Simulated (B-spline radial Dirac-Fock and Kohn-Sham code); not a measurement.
**Photoemission from Pu at 1370 eV, detector at θ = 90°, φ = 0°**

System: neutral plutonium, configuration [Rn] 5f6 7s2. The computed values come from a B-spline atomic structure program: Dirac-Hartree-Slater photoionisation with a Latter tail; cross sections with all multipoles, angular parameters from the dipole term and its interference with E2. Thresholds are tabulated edges, those marked * orbital energies of the model. For linearly polarised light dσ/dΩ = σ/(4π) [1 + β P₂(cos θ) + (δ + γ cos²θ) sin θ cos φ], with θ from the polarisation vector and φ the angle between the beam and the projection of the electron momentum on the plane normal to the polarisation. The dipole factor is 1 + βP₂ and the non-dipole term is the rest of the bracket. Open shells are filled statistically over j.

```
subshell  threshold (eV)  σ (kb)     β      γ       δ  dipole factor  non-dipole term  dσ/dΩ (kb/sr)
   4p3/2          1123.0     123  0.36   0.10   0.147          0.819           +0.147           9.46
   4d3/2           846.0     173  0.34   0.18   0.111          0.829           +0.111           12.9
   4d5/2           798.0     270  0.72   0.23   0.073          0.640           +0.073           15.3
   4f5/2           436.0     402  0.85  -0.01   0.042          0.577           +0.042           19.8
   4f7/2           424.0     515  0.87  -0.01   0.044          0.563           +0.044           24.8
      5s           350.0    11.7  1.55   0.69   0.002          0.225           +0.002          0.212
   5p1/2           283.0    10.1  1.22   0.65   0.004          0.388           +0.004          0.316
   5p3/2           213.0    36.7  1.21   0.35   0.008          0.395           +0.008           1.18
   5d3/2           113.0    39.1  0.97   0.12   0.001          0.516           +0.001           1.61
   5d5/2           102.0    58.0  1.23   0.07   0.002          0.385           +0.002           1.79
   5f5/2           6.74*    13.5  1.04   0.04   0.041          0.479           +0.041          0.557
   5f7/2           5.56*    16.7  1.06   0.05   0.042          0.471           +0.042          0.683
      6s          52.59*    2.62  1.60   0.63   0.001          0.202           +0.001         0.0424
   6p1/2          33.38*    1.93  1.35   0.61  -0.007          0.326           -0.007         0.0490
   6p3/2          22.85*    5.86  1.29   0.32   0.000          0.357            0.000          0.167
      7s           5.21*   0.227  1.60   0.62   0.001          0.199           +0.001        0.00360
```
